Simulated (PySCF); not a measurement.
Isomers of C6H11FOS, mass 150.051 u with the commonest isotopes. Level of theory: PBE0/pcSseg-1 in PySCF (dipole) on a GFN2-xTB geometry, gas phase. One conformer each, none proved a minimum here; rigid rotors.

Question: Order these by rotational constant A, largest first.
A. `[CH3:1][O:2][C@H:3]([CH3:4])/[C:5](=[CH:6]\[F:7])[S:8][CH3:9]` with C1–O2–C3–C4 -167°, O2–C3–C5–C6 -114°, C3–C5–S8–C9 -52°
B. `[CH3:1][CH2:2][C@@:3]1([F:4])[C@H:5]([CH3:6])[CH2:7][S@@:8]1=[O:9]` with C1–C2–C3–F4 64°, C2–C3–C5–C6 -98°, C3–C5–C7–S8 -21°, C5–C7–S8–O9 125°, C2–C3–S8–C7 -141°
C. `[O:1]=[S@@:2]1[CH2:3][CH2:4][CH2:5][CH2:6][C@H:7]([F:8])[CH2:9]1` with O1–S2–C3–C4 174°, S2–C3–C4–C5 61°, C3–C4–C5–C6 -72°, C4–C5–C6–C7 98°
D. `[CH3:1][S:2]/[C:3](=[CH:4]/[F:5])[C@@H:6]([CH3:7])[CH2:8][OH:9]` with C1–S2–C3–C4 -12°, S2–C3–C6–C7 126°, C3–C6–C8–O9 55°, C6–C8–O9–H 55°

Answer: C (1946 MHz), B (1630 MHz), D (1589 MHz), A (1390 MHz).

Question: Order these by out-of-plane moment Σ m c² = (Ia + Ib − Ic)/2, smallest first.
A. `[CH3:1][CH2:2][C@@:3]1([F:4])[C@H:5]([CH3:6])[CH2:7][S@@:8]1=[O:9]` with C1–C2–C3–F4 64°, C2–C3–C5–C6 -98°, C3–C5–C7–S8 -21°, C5–C7–S8–O9 125°, C2–C3–S8–C7 -141°
B. `[CH3:1][S:2]/[C:3](=[CH:4]/[F:5])[C@@H:6]([CH3:7])[CH2:8][OH:9]` with C1–S2–C3–C4 -12°, S2–C3–C6–C7 126°, C3–C6–C8–O9 55°, C6–C8–O9–H 55°
C. `[CH3:1][O:2][C@H:3]([CH3:4])/[C:5](=[CH:6]\[F:7])[S:8][CH3:9]` with C1–O2–C3–C4 -167°, O2–C3–C5–C6 -114°, C3–C5–S8–C9 -52°
D. `[O:1]=[S@@:2]1[CH2:3][CH2:4][CH2:5][CH2:6][C@H:7]([F:8])[CH2:9]1` with O1–S2–C3–C4 174°, S2–C3–C4–C5 61°, C3–C4–C5–C6 -72°, C4–C5–C6–C7 98°

Answer: D (41.50 u·Å²), A (72.20 u·Å²), B (113.30 u·Å²), C (118.04 u·Å²).

Question: Order these by dipole moment, smallest first.
A. `[CH3:1][CH2:2][C@@:3]1([F:4])[C@H:5]([CH3:6])[CH2:7][S@@:8]1=[O:9]` with C1–C2–C3–F4 64°, C2–C3–C5–C6 -98°, C3–C5–C7–S8 -21°, C5–C7–S8–O9 125°, C2–C3–S8–C7 -141°
B. `[CH3:1][S:2]/[C:3](=[CH:4]/[F:5])[C@@H:6]([CH3:7])[CH2:8][OH:9]` with C1–S2–C3–C4 -12°, S2–C3–C6–C7 126°, C3–C6–C8–O9 55°, C6–C8–O9–H 55°
C. `[CH3:1][O:2][C@H:3]([CH3:4])/[C:5](=[CH:6]\[F:7])[S:8][CH3:9]` with C1–O2–C3–C4 -167°, O2–C3–C5–C6 -114°, C3–C5–S8–C9 -52°
D. `[O:1]=[S@@:2]1[CH2:3][CH2:4][CH2:5][CH2:6][C@H:7]([F:8])[CH2:9]1` with O1–S2–C3–C4 174°, S2–C3–C4–C5 61°, C3–C4–C5–C6 -72°, C4–C5–C6–C7 98°

Answer: C (1.13 D), B (1.68 D), D (3.54 D), A (4.66 D).

| SMILES | point group | Ia (u·Å²) | Ib (u·Å²) | Ic (u·Å²) | κ | μa (D) | μb (D) | μc (D) |
| --- | --- | --- | --- | --- | --- | --- | --- | --- |
| CS/C(=C/F)[C@@H](C)CO | C1 | 318.01 | 501.10 | 592.51 | -0.58 | 1.32 | 0.17 | 1.02 |
| O=[S@@]1CCCC[C@H](F)C1 | C1 | 259.75 | 426.14 | 602.88 | -0.37 | 2.07 | 2.78 | 0.75 |
| CO[C@H](C)/C(=C\F)SC | C1 | 363.47 | 424.64 | 552.04 | 0.16 | 0.04 | 0.62 | 0.94 |
| CC[C@@]1(F)[C@H](C)C[S@@]1=O | C1 | 310.04 | 349.35 | 514.98 | 0.43 | 2.17 | 2.69 | 3.12 |

Time and hardware: 4 timed runs behind this (PBE0/pcSseg-1 NMR shielding; inputs of 20 atoms) needed 45 s to 1.7 min of wall time each, on one thread of Arm Neoverse V1 or Intel Xeon at 2.7 GHz (where recorded). Some hosts were shared, so the times are rough.
